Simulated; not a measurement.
Reactions of `BNC[CH2][AlH2]`.

Program: an electronic-structure code. Geometries: PBE0-D4/def2-TZVP. ΔE: electronic, gas phase. CBS: MP2 limit from def2 TZ/QZ plus the TZ coupled-cluster correction, frozen cores. This one scheme is used for every species. Double bonds are as drawn, so ΔE can hold a change between cis and trans. Functionals use def2-TZVPP. B3LYP here is the variant with VWN-RPA as its local correlation; programs differ in this. One conformer a species, not always the lowest. Close contacts that the SMILES don't draw, and that count in the energies: Al···N 2.27 Å in `BNC[CH2][AlH2]`.

| reaction | CCSD(T)/CBS(def2) (eV) |
| --- | --- |
| `BNC[CH2][AlH2]` + `[AlH2][SH]` → `[AlH2][S][AlH2]` + `BNCC` | ? |
| `BNC[CH2][AlH2]` + `C=CCO` → `C=CC[O][AlH2]` + `BNCC` | -1.35 |
| `BNC[CH2][AlH2]` + `O[SiH](O)O` → `O[SiH](O)[O][AlH2]` + `BNCC` | -1.62 |
| `BNC[CH2][AlH2]` + `N[SiH2]N` → `N[SiH2]N[CH2][AlH2]` + `BNC` | 0.80 |
| `BNC[CH2][AlH2]` + `C/C(N)=C\[SiH3]` → `C/[C]([AlH2])=C\[SiH3]` + `BNCCN` | ? |
| `BNC[CH2][AlH2]` + `O[SiH3]` → `[AlH2][O][SiH3]` + `BNCC` | -1.64 |
| `BNC[CH2][AlH2]` + `C#C` → `C#[C][AlH2]` + `BNCC` | -0.59 |
| `BNC[CH2][AlH2]` + H₂O → `BNCO` + `[CH3][AlH2]` | ? |
| `BNC[CH2][AlH2]` + CH₃NH₂ → `NCC[CH2][AlH2]` + `BN` | -0.09 |
| `BNC[CH2][AlH2]` + `N=CO` → `O/C=N/[CH2][AlH2]` + `BNC` | 0.58 |

(1) Fill in the missing values. (Estimate.)

Largest T1 diagnostic: 0.014, for `N=CO`.

Results:

(1) The calculation gave: `BNC[CH2][AlH2]` + `[AlH2][SH]` → `[AlH2][S][AlH2]` + `BNCC`: -1.23 eV; `BNC[CH2][AlH2]` + `C/C(N)=C\[SiH3]` → `C/[C]([AlH2])=C\[SiH3]` + `BNCCN`: +0.50 eV; `BNC[CH2][AlH2]` + H₂O → `BNCO` + `[CH3][AlH2]`: +0.41 eV.

Wall times of runs on species here (3 to 15 atoms): PBE0-D4/def2-TZVPP single point (26 runs), 0.2 to 4.7 s each; PBE0-D4/def2-TZVP vibrational analysis (18 runs), 0.8 s to 4.8 min each. They ran on 2 to 4 threads of various AMD EPYC, Arm Neoverse and Intel Xeon processors (where recorded). Some hosts were shared, and the program was a development build.
